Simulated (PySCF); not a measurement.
Predicted microwave data (wB97X-D/def2-SVPD in PySCF (dipole) on a GFN2-xTB geometry, gas phase) for one isomer of C6H12O:

```
Rotational constants : A = 3064, B = 2106, C = 1673 MHz
Dipole components    : |μa| = 0.22 D, |μb| = 1.09 D, |μc| = 2.64 D
Inertial defect      : -102.87 u·Å²
κ                    : -0.38
```

Problem. Which structure is it? (One computed conformer of each.)
A. `[CH2:1]1[CH2:2][CH2:3][CH2:4][O:5][CH2:6][CH2:7]1` with C7–C1–C2–C3 -73°, C1–C2–C3–C4 54°, C2–C3–C4–O5 -73°, C3–C4–O5–C6 95° (oxepane)
B. `[CH3:1]/[CH:2]=[C:3](/[CH3:4])[CH2:5][O:6][CH3:7]` with C2–C3–C5–O6 -113°, C3–C5–O6–C7 69°
C. `[CH3:1][CH:2]([CH3:3])[C@@H:4]([CH3:5])[CH:6]=[O:7]` with C1–C2–C4–C5 163°, C2–C4–C6–O7 83° (2,3-dimethylbutanal)
D. `[CH3:1][CH2:2][C@@H:3]([CH3:4])[C:5]([CH3:6])=[O:7]` with C1–C2–C3–C4 173°, C2–C3–C5–C6 141°

Solution. D. It is CC[C@@H](C)C(C)=O, an asymmetric top, point group C1. The candidates at the same level (rigid rotor, commonest isotopes):

```
           SMILES  A (MHz)  B (MHz)  C (MHz)  μa (D)  μb (D)  μc (D)  Δ (u·Å²)  point group           rotor
CC[C@@H](C)C(C)=O     3064     2106     1673    0.22    1.09    2.64   -102.87           C1  asymmetric top
        C1CCCOCC1     3381     3026     1835    0.58    0.86    0.97    -41.04           C1  asymmetric top
CC(C)[C@@H](C)C=O     2746     2385     1747    1.24    2.65    0.01   -106.63           C1  asymmetric top
     C/C=C(/C)COC     3114     2048     1484    1.24    0.70    0.31    -68.60           C1  asymmetric top
```

`CC(C)[C@@H](C)C=O` has B 13 % too high; `C1CCCOCC1` has B 44 % too high; `C/C=C(/C)COC` has C 11 % too low. No structure here is proved a minimum.

Timing: 4 timed runs behind this (TDDFT wB97X-D/def2-SVPD; inputs of 19 atoms) took 50 to 60 s of wall time each, on one thread (processor not recorded).
